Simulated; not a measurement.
The gradient vanishes at this geometry of C2H4OSi2 (point group C2v).

```xyz
9

O     -0.6509    -1.2881    -0.0280
C     -1.3910    -0.1470    -0.0972
Si    -0.5198     1.4026    -0.0572
Si     1.4362     0.4108     0.0967
C      0.7052    -1.2099     0.0677
H     -2.4540    -0.3742    -0.1699
H     -1.1680     2.7332    -0.1226
H      2.8905     0.6753     0.1967
H      1.1518    -2.2027     0.1138
```
Charge 0, spin multiplicity 1.

Question: Minimum or saddle, according to PBE/def2-TZVP, restricted?

Answer: First-order saddle, 170i cm⁻¹. Vibrational wavenumbers (cm⁻¹): 170i, 347, 386, 390, 513, 514, 554, 602, 658, 680, 685, 823, 865, 1013, 1170, 1277, 1326, 2234, 2240, 3133, 3137. The lowest imaginary mode moves mainly H7, H8. Stepping along it and relaxing lowers the energy by 1.16 kcal/mol: the bonds are kept (that point against this one: Si–Si 2.24 against 2.20 Å; sorted bond angles differing by up to 9°; O–C–Si–Si torsions 18° against 0°), and the point group is then C2 (minimum). Another start of this set ends 75.8 kcal/mol lower than the final point (bonds 1 C–C, 2 C–H, 2 C–Si, 2 H–Si, 2 O–Si; Cs).
